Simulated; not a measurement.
Species: the francium ion Fr4+. Configuration: [Hg] 6p3 (the NIST ground configuration).

All-electron calculation, scalar-relativistic Kohn-Sham, SCAN, spin-polarised, spherical densities, finite nucleus; open shells are filled with parallel spins first (spin-orbit coupling, left out, can overturn this in heavy ions); meta-GGA in the generalised Kohn-Sham scheme; Fermi nuclear charge, rms radius 5.6951 fm. Program: a radial shooting solver on a logarithmic mesh with Libxc functionals.

Energy parts (hartree):
| part | energy |
|---|---|
| total | -24248.5350 |
| kinetic | 27895.5667 |
| electron-nucleus | -60765.5736 |
| Hartree | 9049.6659 |
| exchange-correlation | -428.1940 |

Orbitals (lengths in bohr, moments of r in powers of bohr; <r^-3> diverges for s and p1/2; r(max) is where P^2 peaks):
| orbital | occ. | eigenvalue (hartree) | <r^-3> | r(max) |
|---|---|---|---|---|
| 1s up | 1 | -3728.772 | - | 0.008953 |
| 1s down | 1 | -3728.768 | - | 0.008953 |
| 2s up | 1 | -684.6158 | - | 0.05249 |
| 2s down | 1 | -684.6137 | - | 0.05249 |
| 2p up | 3 | -579.0068 | 37610 | 0.04426 |
| 2p down | 3 | -579.0034 | 37610 | 0.04426 |
| 3s up | 1 | -170.5538 | - | 0.1481 |
| 3s down | 1 | -170.5511 | - | 0.1481 |
| 3p up | 3 | -140.6450 | 8934 | 0.1495 |
| 3p down | 3 | -140.6419 | 8934 | 0.1495 |
| 3d up | 5 | -112.3288 | 1038 | 0.1223 |
| 3d down | 5 | -112.3253 | 1038 | 0.1223 |
| 4s up | 1 | -42.67893 | - | 0.3316 |
| 4s down | 1 | -42.67538 | - | 0.3316 |
| 4p up | 3 | -32.84759 | 2273 | 0.3516 |
| 4p down | 3 | -32.84444 | 2272 | 0.3516 |
| 4d up | 5 | -22.13773 | 238.0 | 0.3560 |
| 4d down | 5 | -22.13315 | 238.0 | 0.3560 |
| 4f up | 7 | -10.55761 | 51.06 | 0.3146 |
| 4f down | 7 | -10.55100 | 51.09 | 0.3146 |
| 5s up | 1 | -9.76034 | - | 0.7043 |
| 5s down | 1 | -9.75901 | - | 0.7044 |
| 5p up | 3 | -6.85941 | 482.7 | 0.7821 |
| 5p down | 3 | -6.86290 | 480.8 | 0.7835 |
| 5d up | 5 | -3.63014 | 38.64 | 0.9022 |
| 5d down | 5 | -3.61656 | 39.14 | 0.9027 |
| 6s up | 1 | -2.49816 | - | 1.564 |
| 6s down | 1 | -2.37479 | - | 1.543 |
| 6p up | 3 | -1.80753 | 80.78 | 1.828 |

The highest occupied level is 6p up at -49.186 eV. The spin density at the nucleus is -24.83 e/bohr^3 (1s -1.48, 2s 0.61, 3s 3.11, 4s 4.88, 5s 18.02, 6s -49.97). For comparison, the ionisation energy in NIST's Atomic Spectra Database is 50 eV (theoretical). In exact Kohn-Sham theory the highest level is minus the ionisation energy, but local and semilocal functionals leave it too shallow, through self-interaction and a potential that decays too fast; potentials with the right tail come closer. The density falls to 0.001 e/bohr^3 at r = 3.54 bohr. Spin moment in Bohr magnetons: 3.

Empty levels of this run are not shown, since the potential may be unsettled where no density lies.

Timing: the calculation behind this took 0.37 s of wall time on one thread (processor not recorded).
